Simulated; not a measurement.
Reactions of BrClZn (`[Cl][Zn][Br]`).

Computed with an electronic-structure code on PBE0-D4/def2-TZVP structures; ΔE is electronic, products minus reactants. CBS: MP2 limit from def2 TZ/QZ plus the TZ coupled-cluster correction, frozen cores. This one scheme is used for every species, atoms too. Functionals use def2-TZVPP. Open shells (•) are unrestricted, without spin–orbit coupling. Spin–orbit coupling would lower the free atoms: clearly for Br. For Br outer-core shells are correlated without core-valence functions, so the limit isn't a true one: a few kJ/mol of doubt a bond, and 10 to 20 or more in all where bonds break to atoms. Scalar relativity is left out up to krypton. Each species was taken in one conformer, which may not be the lowest. Close contacts that the SMILES don't draw, and that count in the energies: Zn···O 2.23 Å in `OC[O][Zn][Br]`.

```
                                        reaction  CCSD(T)/CBS(def2) (kJ/mol)
    `[Cl][Zn][Br]` + NH₃ → `[NH2][Zn][Br]` + HCl                           ?
  `[Cl][Zn][Br]` + `OCO` → `OC[O][Zn][Br]` + HCl                          76
   `[Cl][Zn][Br]` + CH₃OH → `C[O][Zn][Cl]` + HBr                         122
              `[Cl][Zn][Br]` → Br• + `[Cl][Zn]`•                           ?
     `[Cl][Zn][Br]` + HBr → `[Br][Zn][Br]` + HCl                         -18
      `[Cl][Zn][Br]` + H–F → `[F][Zn][Br]` + HCl                          67
     `[Cl][Zn][Br]` + H₂S → `[SH][Zn][Cl]` + HBr                          52
`[Cl][Zn][Br]` + `CNC` → `C[N](C)[Zn][Cl]` + HBr                         144
      `[Cl][Zn][Br]` + H–F → `[F][Zn][Cl]` + HBr                          85
  `[Cl][Zn][Br]` + `CCO` → `CC[O][Zn][Cl]` + HBr                           ?
```

Problem. Fill in the missing values. (An estimate is asked.)

Solution. Computed: `[Cl][Zn][Br]` + NH₃ → `[NH2][Zn][Br]` + HCl: +117.9 kJ/mol; `[Cl][Zn][Br]` → Br• + `[Cl][Zn]`•: +408.8 kJ/mol; `[Cl][Zn][Br]` + `CCO` → `CC[O][Zn][Cl]` + HBr: +119.1 kJ/mol.

Largest T1 diagnostic: 0.017, for `[Cl][Zn]`•.

Wall times of runs on species here (2 to 11 atoms): PBE0-D4/def2-TZVPP single point (20 runs), 0.15 to 6 s each on 2 to 8 threads; CCSD(T)/def2-TZVPP single point (9 runs), 0.25 to 30 s each on 2 threads; PBE0-D4/def2-TZVP relaxation (20 runs), 0.6 s to 2.1 min each on 2 to 8 threads; PBE0-D4/def2-TZVP vibrational analysis (19 runs), 1.2 s to 3.6 min each on 2 to 8 threads. They ran on various AMD EPYC and Arm Neoverse processors (where recorded). Some hosts were shared, so the times are rough. The program was a development build.
